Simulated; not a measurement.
Values are calculated unless marked as measured or tabulated.
Exchange energies: the exact (Fock) value of the Kohn-Sham orbitals and density-functional approximations, in hartree. Species: Rn3+ [Hg] 6p3; Co4+ [Ar] 3d5. Level of theory: non-relativistic Kohn-Sham, exchange-only PBE, spin-polarised, spherical densities, point nucleus (a radial shooting solver on a logarithmic mesh with Libxc functionals). Every spin shell is full or empty, so the densities are truly spherical. Functionals are evaluated on that one density, not self-consistently.

functional      Rn3+      Co4+
exact       -386.490  -56.5875
LDA          -372.11   -52.914
B88          -386.59   -56.602
RPBE         -385.48   -56.523
WC           -384.02   -55.895
SOGGA        -379.57   -54.921
G96          -388.16   -56.722
EV93         -384.31   -56.828
revTPSS      -382.90   -56.196
MS2          -383.79   -56.446
Tao-Mo       -383.15   -56.310
TASK         -379.59   -55.092
MVS          -386.66   -56.556

Time and hardware: of two timed runs behind this, the shorter took 0.16 s of wall time and the longer 0.33 s, on one thread (processor not recorded).
